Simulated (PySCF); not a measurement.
Species: C4H8GeO.
Z-matrix (Å and degrees, PBE0-D3(BJ)/def2-SVP geometry), rows numbered from 1:
```
C 
C   1  1.3242
C   2  1.4661  1  148.89
C   2  1.4692  1  148.51  3   172.68
O   4  1.3844  2  121.83  3   106.36
Ge  5  1.7929  4  120.36  2    47.43
H   1  1.0944  2  121.37  3     3.50
H   1  1.0945  2  121.22  3  -176.46
H   3  1.0960  2  119.82  4   107.20
H   3  1.0960  2  117.48  4  -105.31
H   4  1.1007  2  117.21  3  -105.36
H   6  1.5340  5  103.91  4   161.42
H   6  1.5388  5  109.97  4   -79.33
H   6  1.5418  5  108.87  4    41.94
```

All values: PBE0/pcSseg-1 (PySCF, non-relativistic), on one gas-phase PBE0-D3(BJ)/def2-SVP geometry that isn't relaxed in the solvent. The solvent is an IEF-PCM continuum (cavity from Bondi-type radii × 1.2). Specific hydrogen bonds and non-electrostatic terms are outside this model. Spin–orbit coupling is left out although an atom past zinc is present.

| run | E − E(gas) (kcal/mol) | HOMO (eV) | HOMO–LUMO gap (eV) | dipole (D) |
| --- | --- | --- | --- | --- |
| gas | 0.00 | -7.48 | 7.17 | 1.10 |
| P | -1.38 | -7.47 | 7.19 | 1.24 |
| Q | -2.22 | -7.48 | 7.21 | 1.35 |

The runs were made in benzene and chloroform. Which run belongs to which solvent?

P = benzene, Q = chloroform. The dielectric constants are 2.271 (benzene), 4.711 (chloroform), and the energy falls further as ε rises. In this model the ground state sees the solvent through ε alone.

How constant is the ratio of the lowering to (ε − 1)/(2ε + 1)?

```
   solvent  (ε − 1)/(2ε + 1)  E − E(gas) (kcal/mol)  ratio (kcal/mol)  polarisation term (kcal/mol)
   benzene             0.229                  -1.38              -6.0                         -1.44
chloroform             0.356                  -2.22              -6.2                         -2.40
```

The ratio changes by +4.1 % in size from benzene to chloroform. The polarisation term is half the interaction of the solute with the induced surface charges.

Timing: 3 timed runs behind this (PBE0/pcSseg-1 NMR shielding; inputs of 14 atoms) needed 18 to 19 s of wall time each, on one thread of Arm Neoverse V2. The hosts were shared with other jobs.
